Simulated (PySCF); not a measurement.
Al2(mu-Cl)2(Me)4 (C4H12Al2Cl2), SMILES [CH3][Al]([CH3])[Cl].[CH3][Al]([CH3])[Cl] (of the two monomers; the molecule is their bridged dimer), neutral, multiplicity 1.

Geometry optimised at PBE0-D3(BJ)/def2-SVP. The isomer is the one that the SMILES or the coordinates give; other isomers of the formula were not compared.

These are M06-2X/def2-SVP run with PySCF values and carry that method's errors.

### Question
Estimate the frontier levels, gap, dipole moment and polarisability. (Estimate from the structure and the level; the computed values follow.)

### Answer

| Property | Value |
|---|---|
| highest occupied level | -8.83 eV |
| lowest empty level | 1.04 eV |
| orbital gap | 9.87 eV |
| dipole moment | 0.00 D |
| quadrupole, principal values (traceless, Buckingham form, about the centre of nuclear charge) | -4.55, -0.16, 4.72 D·Å |
| mean static polarisability | 104.8 bohr³ (15.53 Å³) |
| polarisability, principal values | 89.7, 105.6, 119.1 bohr³ |
